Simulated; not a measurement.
Ra LXXIV, 15 electrons, occupied as [Ne] 3s2 3p3.

Method: Dirac Kohn-Sham, exchange-only PBE, spin-unpolarised, spherical densities, finite nucleus; open shells fill j = l - 1/2 first; Fermi nuclear charge, rms radius 5.7211 fm; computed with a radial shooting solver on a logarithmic mesh with Libxc functionals.

Energy parts (eV):
part                   energy
total              -497374.84
kinetic             624956.42
electron-nucleus  -1158190.26
Hartree              41457.92
exchange             -5598.91

Orbitals (lengths in bohr, moments of r in powers of bohr; r(max) is where P^2 peaks; r(90%) holds 90 % of the orbital's charge):
[
 {"orbital": "1s1/2", "occ.": "2", "eigenvalue (eV)": "-110502.3", "r(max)": "0.008783", "<1/r>": "113.4", "r(90%)": "0.0268", "small-component weight": "1.15e-01"},
 {"orbital": "2s1/2", "occ.": "2", "eigenvalue (eV)": "-25415.13", "r(max)": "0.05164", "<1/r>": "28.73", "r(90%)": "0.0942", "small-component weight": "2.73e-02"},
 {"orbital": "2p1/2", "occ.": "2", "eigenvalue (eV)": "-24800.75", "r(max)": "0.03722", "<1/r>": "28.64", "r(90%)": "0.0818", "small-component weight": "2.74e-02"},
 {"orbital": "2p3/2", "occ.": "4", "eigenvalue (eV)": "-21658.11", "r(max)": "0.04550", "<1/r>": "21.89", "r(90%)": "0.0941", "small-component weight": "2.37e-02"},
 {"orbital": "3s1/2", "occ.": "2", "eigenvalue (eV)": "-10202.93", "r(max)": "0.1399", "<1/r>": "11.35", "r(90%)": "0.215", "small-component weight": "1.07e-02"},
 {"orbital": "3p1/2", "occ.": "2", "eigenvalue (eV)": "-9975.736", "r(max)": "0.1291", "<1/r>": "11.26", "r(90%)": "0.205", "small-component weight": "1.06e-02"},
 {"orbital": "3p3/2", "occ.": "1", "eigenvalue (eV)": "-9128.817", "r(max)": "0.1436", "<1/r>": "9.405", "r(90%)": "0.224", "small-component weight": "9.66e-03"},
 {"orbital": "3d3/2", "occ.": "0", "eigenvalue (eV)": "-8841.182", "r(max)": "0.1088", "<1/r>": "9.257", "r(90%)": "0.196", "small-component weight": "9.40e-03"},
 {"orbital": "3d5/2", "occ.": "0", "eigenvalue (eV)": "-8651.200", "r(max)": "0.1127", "<1/r>": "8.866", "r(90%)": "0.201", "small-component weight": "9.16e-03"},
 {"orbital": "4s1/2", "occ.": "0", "eigenvalue (eV)": "-5417.440", "r(max)": "0.2790", "<1/r>": "5.906", "r(90%)": "0.389", "small-component weight": "5.58e-03"}
]

The highest occupied level is 3p3/2 at -9128.8 eV. The electron density at the nucleus is 4.423e+06 e/bohr^3. For comparison, the ionisation energy in NIST's Atomic Spectra Database is 9200 eV (theoretical). In exact Kohn-Sham theory the highest level is minus the ionisation energy, but local and semilocal functionals leave it too shallow, through self-interaction and a potential that decays too fast; potentials with the right tail come closer. Summed over all electrons, <r^2> = 0.1510 bohr^2, which gives a Langevin (diamagnetic) susceptibility term of -0.12 x 10^-6 cm^3/mol. The density falls to 0.001 e/bohr^3 at r = 0.46 bohr.

Beside tabulated values, note that spin-unpolarised runs miss the spin-polarisation part of the exchange energy of open shells.

Cost: the calculation behind this took 0.05 s (wall time) on one thread (processor not recorded).
